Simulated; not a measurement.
Consider the formal exchange of groups at the Al–N bond: `C=[N][Al]([SiH3])[SiH3]` + SiH₄ → `[SiH3][Al]([SiH3])[SiH3]` + `C=N`.

Isolated molecules relaxed with PBE0-D4/def2-TZVP; ΔE leaves out vibrations. CCSD(T)/CBS is the MP2 limit (def2-TZVPP, def2-QZVPP) plus CCSD(T) − MP2 in def2-TZVPP, frozen cores. This one scheme is used for every species. Functionals use def2-TZVPP. HSE06 is defined as in plane-wave codes. Each species was taken in one conformer, which may not be the lowest.

`C=[N][Al]([SiH3])[SiH3]`:

```xyz
13

C    -0.389   -2.094   -1.891
N    -0.219   -1.180   -1.066
Al    0.020    0.106    0.096
Si   -1.839    1.682    0.339
Si    2.170    0.098    1.269
H    -0.839   -3.060   -1.617
H    -0.102   -1.995   -2.949
H    -1.395    3.084    0.084
H    -2.958    1.385   -0.599
H    -2.391    1.652    1.725
H     3.007   -1.081    0.907
H     1.978    0.079    2.748
H     2.958    1.325    0.954
```

SiH₄:

```xyz
5

Si    0.000    0.000    0.000
H     0.775    0.849   -0.940
H    -0.695   -1.070   -0.758
H    -1.002    0.835    0.709
H     0.922   -0.613    0.989
```

`[SiH3][Al]([SiH3])[SiH3]`:

```xyz
13

Si    1.209   -0.391    2.112
Al   -0.041    0.011    0.033
Si    1.187   -0.178   -2.090
Si   -2.433    0.578    0.005
H     0.385   -0.247    3.345
H     1.785   -1.767    2.111
H     2.354    0.561    2.221
H     0.352    0.102   -3.293
H     2.340    0.769   -2.112
H     1.749   -1.552   -2.243
H    -2.641    1.894   -0.668
H    -3.193   -0.439   -0.780
H    -3.051    0.659    1.358
```

`C=N`:

```xyz
5

C     0.318    0.012    0.226
N    -0.320   -0.374   -0.790
H    -0.079    0.678    1.000
H     1.345   -0.332    0.364
H    -1.263    0.017   -0.800
```

CCSD(T)/CBS gives +18.5 kcal/mol.

**Question.** Another level gave +18.7 kcal/mol. Which?
A. HF/def2-TZVPP
B. HSE06/def2-TZVPP
C. r2SCAN/def2-TZVPP
D. LDA (SPW92)/def2-TZVPP

**Answer.** D. LDA (SPW92) 18.7, HF/def2-TZVPP 21.2, HSE06 16.4, r2SCAN 19.8 kcal/mol.

Largest T1 diagnostic among the species: 0.016.

From r2SCAN to r2SCAN0 (25 % exact exchange), in def2-TZVPP and without D4, ΔE moves by −0.8 kcal/mol. At CCSD(T), def2-SVP lies +1.5 kcal/mol from the extrapolated value and def2-TZVPP +0.1 kcal/mol. Leaving LDA and LC-ωPBE aside and taking each functional with its dispersion term where it has one, the values, not all of them listed here, spread over 5.4 kcal/mol, from HSE06-D4 to CAM-B3LYP-D4. LDA lies +2.0 kcal/mol from PBE without D4.

CCSD(T)/CBS has its own doubt, a few kJ/mol and more with outer-core shells, so smaller differences from it don't rank the levels.

Wall times of runs on species here (5 to 13 atoms): CCSD(T)/def2-SVP single point (4 runs), 0.15 to 8 s each on 2 to 4 threads; CAM-B3LYP-D4/def2-TZVPP single point (4 runs), 0.6 to 6 s each on 2 to 4 threads; LC-wPBE/def2-TZVPP single point (2 runs), 2.9 to 4.4 s each on 4 threads; PBE0-D4/def2-TZVP relaxation (4 runs), 2 s to 7.6 min each on 2 to 4 threads; MP2/def2-QZVPP single point (2 runs), 23 to 27 s each on 4 threads; PBE0-D4/def2-TZVP vibrational analysis (4 runs), 9 s to 4.7 min each on 2 to 4 threads. The processor was Arm Neoverse V2 (where recorded). Some hosts were shared with other jobs. The program was a development build.
